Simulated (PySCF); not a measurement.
Simulated characterisation data

PySCF 2.14 calculation with σ from GIAO-PBE0/pcSseg-1 and structure optimised with GFN2-xTB; non-relativistic, one computed conformer, in vacuum, one averaged value for each set of equivalent atoms.

Chemical shifts δ = σref − σ; ¹H (σref 31.72), ¹³C (σref 186.93) against TMS, all at this level. Splittings of carbon signals by F and P are missing where no couplings were computed. Where no couplings were computed, multiplicities follow the n + 1 count of equivalent neighbours, and m marks all less simple cases (inequivalent or close neighbours, rings, F or P nearby). Shifts are as computed. Against solution values, carbons near 30 ppm lie about +3 ppm off and those near 130 ppm about +5 ppm. Of 1211 compounds with measured shifts, 218 miss one by over three times the rms of a fit or turn the order of signals round; such compounds aren't used in these exercises. OH and NH positions are gas-phase values without hydrogen bonding to other molecules.

**1.** SMILES C[C@@]1(F)CC[SiH2][C@H](C#N)C1, C$_{7}$H$_{12}$FNSi. ¹H NMR (500 MHz, computed): δ 4.26 (m, 1H), 4.18 (m, 1H), 2.48 (m, 1H), 2.21 (m, 1H), 2.04 (m, 1H), 1.87 (m, 1H), 1.73 (m, 1H), 1.33 (m, 3H), 1.00 (m, 1H), 0.79 (m, 1H). ¹³C{¹H} NMR (computed): δ 125.2 (C), 96.9 (C), 43.1 (CH2), 38.2 (CH2), 23.8 (CH3), 8.7 (CH), 8.1 (CH2).

**2.** SMILES C=C[C@@H]1CNN=C1C(C)C, C$_{8}$H$_{14}$N$_{2}$. ¹H NMR (500 MHz, computed): δ 5.87 (m, 1H), 5.44 (m, 1H), 5.35 (m, 1H), 4.48 (br s, 1H), 3.93 (m, 1H), 3.46 (m, 1H), 3.21 (m, 1H), 2.24 (m, 1H), 1.25 (d, 3H), 1.07 (d, 3H). ¹³C{¹H} NMR (computed): δ 156.9, 149.2, 122.4, 59.5, 55.7, 30.2, 26.1, 24.0.

**3.** `InChI=1S/C5H11NSi2/c1-2-8-6(7)5-3-4-5/h2-3H,1,4,8H2,7H3`. ¹H NMR (500 MHz, computed): δ 6.61 (m, 1H), 6.26 (m, 1H), 6.06 (m, 1H), 5.37 (t, 1H), 5.20 (d, 2H), 4.83 (s, 3H), 1.52 (m, 2H). ¹³C{¹H} NMR (computed): δ 144.3 (CH2), 142.4 (CH), 133.0 (C), 74.1 (CH), 13.2 (CH2).

Time and hardware: 3 timed runs behind this (PBE0/pcSseg-1 NMR shielding; inputs of 19 to 24 atoms) took 44 to 65 s of wall time each, on one thread of Arm Neoverse V1 or Arm Neoverse V2 (where recorded). Some hosts were shared with other jobs, which can slow a run.
